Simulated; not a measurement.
A CCSD(T) single point on `CC[CH2][SbH2]`.

```yaml
crystal:
  periodic: [false, false, false]
  atoms:
    - {symbol: C, position_ang: [-1.000831, 1.311604, -0.785598]}
    - {symbol: C, position_ang: [-0.389296, 0.328815, 0.202203]}
    - {symbol: C, position_ang: [0.679064, -0.543757, -0.431994]}
    - {symbol: Sb, position_ang: [1.618232, -1.983882, 0.887535]}
    - {symbol: H, position_ang: [-1.468210, 0.787109, -1.623605]}
    - {symbol: H, position_ang: [-1.766381, 1.930590, -0.310808]}
    - {symbol: H, position_ang: [-0.239691, 1.979985, -1.197597]}
    - {symbol: H, position_ang: [0.040649, 0.875632, 1.047730]}
    - {symbol: H, position_ang: [-1.175059, -0.305725, 0.624929]}
    - {symbol: H, position_ang: [1.491628, 0.064368, -0.841505]}
    - {symbol: H, position_ang: [0.270302, -1.121954, -1.266477]}
    - {symbol: H, position_ang: [0.131148, -2.506265, 1.555960]}
    - {symbol: H, position_ang: [1.828946, -0.851320, 2.154025]}
basis:
  gaussian: {orbitals: def2-TZVPP}
correlation: {method: ccsd_t}
```

```sh
$ dft run in.yaml --threads 4 --pin off --events-out ev --progress --plain --max-ram 10444MiB
```

The program prints (abridged):

```
Functional definition: HF
1702 factors; integrals over basis functions are off by at most 7.5e-4 eV
mean field evaluation 1: about -9741.2464 eV, gradient 3.5e1 eV
mean field evaluation 2: about -9741.4480 eV, gradient 3.5e1 eV
mean field evaluation 4: about -9745.0829 eV, gradient 4.3e0 eV
mean field evaluation 8: about -9745.1532 eV, gradient 2.5e-1 eV
mean field -9745.15361338 eV, -358.1277897892 hartree, gradient 5.6e-6 eV, S^2 0.000000; 0 other end points of the search recorded, 0 dependent functions left out
7 core orbitals not correlated: weight in the atoms' cores, before any rotation towards them, 1.000 or more for the frozen orbitals, at most 0.000 for the correlated occupied ones
reference -9745.15361338 eV, -358.1277897892 hartree; 18, 18 occupied and 244, 244 virtual orbitals, 1702 factors
second order -24.38139565 eV of doubles, -0.00000000 eV of singles
cycle   1  -24.69190173 eV  change   -3.1e-1 eV  update   1.1e-1
cycle   2  -25.32643081 eV  change   -6.3e-1 eV  update   3.0e-2
cycle   3  -25.41478167 eV  change   -8.8e-2 eV  update   1.4e-2
cycle   4  -25.40479848 eV  change    1.0e-2 eV  update   3.9e-3
cycle   5  -25.40461166 eV  change    1.9e-4 eV  update   1.7e-3
cycle   6  -25.40466609 eV  change   -5.4e-5 eV  update   5.0e-4
cycle   7  -25.40439436 eV  change    2.7e-4 eV  update   1.6e-4
cycle   8  -25.40438565 eV  change    8.7e-6 eV  update   5.5e-5
cycle   9  -25.40440529 eV  change   -2.0e-5 eV  update   1.7e-5
perturbative correction -0.89866838 eV, -0.0330254540 hartree
Total energy: -9771.45668705 eV, -359.0944099178 hartree
```

Hardware: 4 threads of an Intel Xeon Platinum 8259CL on a shared host. Wall time 3.1 min, peak host memory 7.7 GiB.

The correlation energy is -26.303 eV, 3.4 % of it from (T); the T1 diagnostic reads 0.0117.
